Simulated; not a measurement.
Species: Pb IV. Configuration: [Xe] 4f14 5d10 6s1.

Method: scalar-relativistic Kohn-Sham, r2SCAN, spin-polarised, spherical densities, finite nucleus; open shells are filled with parallel spins first (spin-orbit coupling, left out, can overturn this in heavy ions); meta-GGA in the generalised Kohn-Sham scheme; Fermi nuclear charge, rms radius 5.5012 fm; computed with a radial shooting solver on a logarithmic mesh with Libxc functionals.

Energy parts (eV):
part                       energy
total                  -568081.25
kinetic                 641669.06
electron-nucleus      -1415736.33
Hartree                 216495.82
exchange-correlation    -10509.80

Orbitals (lengths in bohr, moments of r in powers of bohr; <r^-3> diverges for s and p1/2):
orbital  occ.  eigenvalue (eV)      <r>      <r^2>       <r^4>  <r^-3>
1s up       1        -88211.30  0.01606  0.0003575   3.540e-07       -
1s down     1        -88211.27  0.01606  0.0003575   3.540e-07       -
2s up       1        -15831.88  0.06760   0.005421  0.00005106       -
2s down     1        -15831.88  0.06760   0.005421  0.00005106       -
2p up       3        -13585.40  0.06144   0.004619  0.00004241   29570
2p down     3        -13585.40  0.06144   0.004619  0.00004241   29570
3s up       1        -3834.243   0.1744    0.03481    0.001827       -
3s down     1        -3834.225   0.1744    0.03481    0.001827       -
3p up       3        -3187.302   0.1764    0.03609    0.002042    6876
3p down     3        -3187.284   0.1764    0.03609    0.002042    6876
3d up       5        -2525.029   0.1600    0.02995    0.001572   832.2
3d down     5        -2525.015   0.1600    0.02995    0.001572   832.2
4s up       1        -897.3717   0.3842     0.1665     0.03987       -
4s down     1        -897.3263   0.3842     0.1665     0.03986       -
4p up       3        -684.4507   0.4096     0.1905     0.05349    1686
4p down     3        -684.3991   0.4096     0.1905     0.05348    1686
4d up       5        -436.4164   0.4308     0.2141     0.07216   180.9
4d down     5        -436.3563   0.4308     0.2141     0.07214   180.9
4f up       7        -163.0982   0.4539     0.2467      0.1194   36.64
4f down     7        -163.0364   0.4539     0.2467      0.1193   36.65
5s up       1        -175.5316   0.8567     0.8224      0.9748       -
5s down     1        -175.4597   0.8566     0.8218      0.9711       -
5p up       3        -116.6845   0.9788      1.081       1.738   309.2
5p down     3        -116.5947   0.9768      1.075       1.710   309.7
5d up       5         -50.2372    1.279      1.889       5.917   21.66
5d down     5         -49.7679    1.264      1.841       5.570   22.14
6s up       1         -38.2070    2.079      4.826       33.54       -
6s down     0         -36.2202    2.084      4.860       34.42       -

The highest occupied level is 6s up at -38.207 eV. For comparison, the ionisation energy in NIST's Atomic Spectra Database is 42.333 eV (measured). In exact Kohn-Sham theory the highest level is minus the ionisation energy, but local and semilocal functionals leave it too shallow, through self-interaction and a potential that decays too fast; potentials with the right tail come closer. The density falls to 0.001 e/bohr^3 at r = 3.36 bohr. Spin moment in Bohr magnetons: 1.

Time and hardware: the calculation behind this needed 0.35 s of wall time on one thread (processor not recorded).
